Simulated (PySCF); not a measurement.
S, charge -1, doublet.

The PySCF input:
```python
from pyscf import gto, scf, mp

mol = gto.M(
    atom='''
S     0.00000000    0.00000000    0.00000000
''',
    basis='6-31g**',
    charge=-1,
    spin=1,
    verbose=4,
    cart=True,
)

mf = scf.UHF(mol)
mf.kernel()

pt = mp.MP2(mf)
pt.kernel()
print('E(MP2) = %.10f' % pt.e_tot)
```

Task: What does this run give for the SCF-reference HOMO energy, SCF-reference <S^2>, number of basis functions, MP2 correlation energy, total energy?

Result: 
| Item | Result |
|---|---|
| SCF-reference HOMO energy | -1.58 eV |
| SCF-reference <S^2> | 0.754 |
| number of basis functions | 19 |
| MP2 correlation energy | -0.1032 Eh |
| total energy | -397.5987 Eh |

These values belong to the state on which the SCF converged, which isn't shown to be the lowest.
